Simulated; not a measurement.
**Ligand exchange: C3H7F + GaH2I → C3H7I + GaH2F**

Species: C3H7F (2-fluoropropane) `CC(C)F`, singlet; GaH2I `[GaH2][I]`, singlet; C3H7I (2-iodopropane) `CC(C)I`, singlet; GaH2F `[F][GaH2]`, singlet. The partners trade F for I: C–F and Ga–I bonds give way to C–I and Ga–F.

Shapes, held fixed at every level: PBE0-D4/def2-TZVP. Programs: an electronic-structure code. The zero-point and thermal change to 298 K, harmonic and unscaled (PBE0-D4/def2-TZVP), is -2.3 kJ/mol.

```csv
level,kind,ΔH(298 K) (kJ/mol),less CCSD(T)/def2-TZVPP
SPW92/def2-TZVPP,LDA,+24.1,+14.3
PBE-D4/def2-TZVPP,GGA,+16.2,+6.4
BHLYP-D4/def2-TZVPP,global hybrid,+27.1,+17.3
r2SCAN0-D4/def2-TZVPP,global hybrid,+26.1,+16.3
wB97M-V/def2-TZVPP,range-separated hybrid,+20.0,+10.2
wB97X-V/def2-TZVPP,range-separated hybrid,+20.5,+10.7
MP2/def2-TZVPP,perturbation theory,-1.1,-10.9
CCSD(T)/def2-TZVPP,coupled cluster or CI,+9.8,0.0
```

The highest level, CCSD(T)/def2-TZVPP, gives ΔH(298 K) = +9.8 kJ/mol; the levels span -1.1 to +27.1. They disagree on the sign: 7 of 8 are positive. The column of differences is taken from that level and isn't an error. No measured value is set beside it here. For atoms past krypton def2 sets carry core potentials with scalar relativity. Relativity is left out for Ga. Outer-core shells of Ga, I are correlated, in sets that cover them unevenly.

Time and hardware: 32 timed runs behind this (inputs of 4 to 11 atoms) needed 0.6 s to 2.6 min of wall time each (median 3.5 s), on 2 to 4 threads of Arm Neoverse V2 (where recorded). Of these: PBE-D4/def2-TZVPP single point (4 runs), 1.4 to 2.5 s each; PBE0-D4/def2-TZVP vibrational analysis (4 runs), 27 s to 2 min each. This isn't a like-for-like benchmark. Some hosts were shared with other jobs. The program was a development build.
